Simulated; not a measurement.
Species: Th I. Configuration: [Rn] 6d2 7s2. Calculated with a radial shooting solver on a logarithmic mesh with Libxc functionals: scalar-relativistic Kohn-Sham, LDA (Slater exchange, VWN5 correlation), spin-polarised, spherical densities, finite nucleus; open shells are filled with parallel spins first (spin-orbit coupling, left out, can overturn this in heavy ions); Fermi nuclear charge, rms radius 5.7848 fm.

Local quantities along the radius. ELF = 1/(1 + alpha^2) is the electron localisation function; alpha = (tau - tau_W)/tau_unif compares the Pauli kinetic energy density with that of the uniform gas (summed over spins). tau is taken from the large components.

r (bohr),ELF,alpha
0.0007769,1.000,0.01956
0.000919,1.000,0.02072
0.001087,1.000,0.02216
0.001276,0.999,0.02388
0.001509,0.999,0.02613
0.001785,0.999,0.02902
0.002095,0.999,0.03256
0.002478,0.999,0.03743
0.002932,0.998,0.04398
0.00344,0.997,0.05248
0.00407,0.996,0.06495
0.004814,0.993,0.08301
0.005649,0.988,0.1084
0.006683,0.978,0.1492
0.007905,0.956,0.2139
0.009277,0.911,0.3124
0.01097,0.814,0.4780
0.01298,0.651,0.7316
0.01523,0.478,1.045
0.01802,0.359,1.337
0.02132,0.341,1.391
0.02502,0.416,1.184
0.02959,0.561,0.8849
0.03501,0.689,0.6713
0.04108,0.742,0.5892
0.0486,0.710,0.6385
0.05749,0.576,0.8587
0.06746,0.410,1.198
0.0798,0.353,1.354
0.0944,0.466,1.070
0.1108,0.633,0.7616
0.131,0.708,0.6430
0.155,0.618,0.7869
0.1819,0.395,1.238
0.2152,0.306,1.505
0.2546,0.489,1.022
0.2987,0.679,0.6872
0.3534,0.709,0.6411
0.418,0.571,0.8672
0.4906,0.363,1.325
0.5803,0.347,1.371
0.6865,0.558,0.8906
0.8056,0.657,0.7231
0.9529,0.556,0.8928
1.127,0.387,1.260
1.323,0.369,1.308
1.565,0.521,0.9595
1.851,0.618,0.7869
2.172,0.536,0.9305
2.57,0.371,1.301
3.04,0.304,1.513
3.567,0.363,1.324
4.22,0.474,1.053
4.992,0.511,0.9785
5.858,0.426,1.161
6.929,0.237,1.796
8.197,0.072,3.587
9.619,0.013,8.827
11.38,0.001,29.77

On this mesh the ELF has minima near r = 0.021, 0.080, 0.22, 0.58, 1.3, 3.0 bohr, which separate the shells, and maxima near 0.041 (0.74), 0.13 (0.71), 0.35 (0.71), 0.81 (0.66), 1.9 (0.62), 5.0 (0.51).

The run behind this took 0.41 s of wall time on one thread of Arm Neoverse N1. The host was shared with other jobs.
